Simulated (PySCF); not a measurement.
Atom-mapped SMILES (the numbers label the heavy atoms): `[NH2:1][CH2:2][c:3]1[cH:4][cH:5][cH:6][c:7]([F:8])[cH:9]1`. Hydrogens are named by the atom that carries them.

- NMR shieldings at PBE0/pcSseg-1/GIAO
- PBE0-D3(BJ)/def2-SVP structure
- program: PySCF 2.14.0 with density-fitted response routines
- non-relativistic Hamiltonian, no solvent model, averaged over atoms made equivalent by symmetry, fast rotation or ring inversion, single conformer

References, each an isolated molecule treated in the same way: ¹³C (184.41 ppm) and ¹H (31.27 ppm) vs TMS; ¹⁵N (265.67 ppm) against NH3; ¹⁹F (177.25 ppm) against CFCl3.

```
atoms  nucleus  count  Hirshfeld charge  δ (ppm)
H(C9)       ¹H      1              0.05        ?
   C6      ¹³C      1             -0.07    118.9
H(C5)       ¹H      1              0.05     7.44
H(C6)       ¹H      1              0.06     7.04
   C2      ¹³C      1             -0.03     52.0
   C4      ¹³C      1             -0.06    127.7
H(C2)       ¹H      2              0.04     3.56
H(C4)       ¹H      1              0.05     7.03
   F8      ¹⁹F      1             -0.08        ?
   C9      ¹³C      1             -0.07    119.4
   C7      ¹³C      1              0.09        ?
H(N1)       ¹H      2              0.11     0.38
   C3      ¹³C      1              0.00        ?
   C5      ¹³C      1             -0.04        ?
   N1      ¹⁵N      1             -0.24     57.7
```

Q: Complete the table.

A: 
- C7: 171.0 ppm, aromatic carbon bearing fluorine; an ipso carbon deshielded by its heteroatom
- C3: 155.2 ppm, substituted aromatic carbon
- C5: 136.4 ppm, aromatic CH; the aromatic region
- H(C9): 6.97 ppm, hydrogen on an aromatic CH; the ring current deshields protons in the ring plane
- F8: -109.7 ppm, aryl fluorine

The OH or NH signal is concentration- and solvent-dependent in practice; the value given is the gas-phase one. Shifts are as computed. Against solution values, carbons near 30 ppm lie about +2 ppm off and those near 130 ppm about +5 ppm. Of 1211 compounds with measured shifts, 218 miss one by over three times the rms of a fit or turn the order of signals round; such compounds aren't used in these exercises. Unscaled 19F shifts against computed CFCl3 carry errors that often reach 10 to 50 ppm. Experimental scales use liquid or dissolved standards, which lie at an offset from isolated NH3 (liquid NH3: subtract about 20 ppm).

The PBE0/pcSseg-1 NMR shielding run behind this (17 atoms in its input) needed 45 s (wall time) on one thread (processor not recorded).
